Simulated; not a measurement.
Program: an electronic-structure code.

Input file:

```yaml
crystal:
  periodic: [false, false, false]
  atoms:
    - { symbol: Si, position_ang: [-0.005208, 0.764508, -1.117481] }
    - { symbol: "N", position_ang: [-0.678144, -0.010665, 0.323318] }
    - { symbol: C, position_ang: [0.164726, -0.31113, 1.543847] }
    - { symbol: C, position_ang: [-0.158961, -1.332574, 0.842052] }
    - { symbol: H, position_ang: [1.454552, 0.484755, -1.35189] }
    - { symbol: H, position_ang: [-0.195012, 2.236268, -0.973407] }
    - { symbol: H, position_ang: [-0.781471, 0.286815, -2.297677] }
    - { symbol: H, position_ang: [0.556146, 0.222017, 2.402888] }
    - { symbol: H, position_ang: [-0.268127, -2.386294, 0.611349] }
basis:
  gaussian: { orbitals: def2-SVP }
hamiltonian:
  xc: b3lyp
neb:
  order_check: false
  images: 9
  f_tol: 0.05
  max_iterations: 8
  max_displacement: 0.5
  optimiser: fire
  final_atoms:
    - { symbol: H, position_ang: [-0.76568122, -0.35071568, 2.12804928] }
    - { symbol: H, position_ang: [1.0063965, -0.85817798, 1.88162733] }
    - { symbol: H, position_ang: [-0.30050467, 0.13655605, -2.50658205] }
    - { symbol: H, position_ang: [-0.84714742, 1.90757466, -0.89084446] }
    - { symbol: H, position_ang: [1.47256968, 1.24816354, -1.2152675] }
    - { symbol: C, position_ang: [-0.42732581, -1.69320873, 0.30227972] }
    - { symbol: C, position_ang: [-0.0002741, -0.75894965, 1.45624301] }
    - { symbol: "N", position_ang: [-0.11179408, -0.45483009, 0.04483608] }
    - { symbol: Si, position_ang: [0.06226212, 0.77728789, -1.21734239] }
  initial_path: idpp
```

Run as:

```bash
$ dft run input.yaml --threads 2 --pin off --max-ram 3072MiB --backend cpu --events-out ev --progress --plain --runs-dir out
```

**Question.** Does this input run?

**Answer.** The program refused the input.

```
Error: 8 input errors — fix all and re-run
  1. invalid value for `neb.final_atoms`: atom 0 is H but atom 0 of crystal.atoms is Si — the final endpoint must list the same atoms in the same order
  2. invalid value for `neb.final_atoms`: atom 1 is H but atom 1 of crystal.atoms is N — the final endpoint must list the same atoms in the same order
  3. invalid value for `neb.final_atoms`: atom 2 is H but atom 2 of crystal.atoms is C — the final endpoint must list the same atoms in the same order
  4. invalid value for `neb.final_atoms`: atom 3 is H but atom 3 of crystal.atoms is C — the final endpoint must list the same atoms in the same order
  5. invalid value for `neb.final_atoms`: atom 5 is C but atom 5 of crystal.atoms is H — the final endpoint must list the same atoms in the same order
  6. invalid value for `neb.final_atoms`: atom 6 is C but atom 6 of crystal.atoms is H — the final endpoint must list the same atoms in the same order
  7. invalid value for `neb.final_atoms`: atom 7 is N but atom 7 of crystal.atoms is H — the final endpoint must list the same atoms in the same order
  8. invalid value for `neb.final_atoms`: atom 8 is Si but atom 8 of crystal.atoms is H — the final endpoint must list the same atoms in the same order
```

The B3LYP/def2-SVP path search behind this (9 atoms in its input) lasted 0.02 s of wall time on 2 threads of Arm Neoverse V2. The host was shared, and the program was a development build.
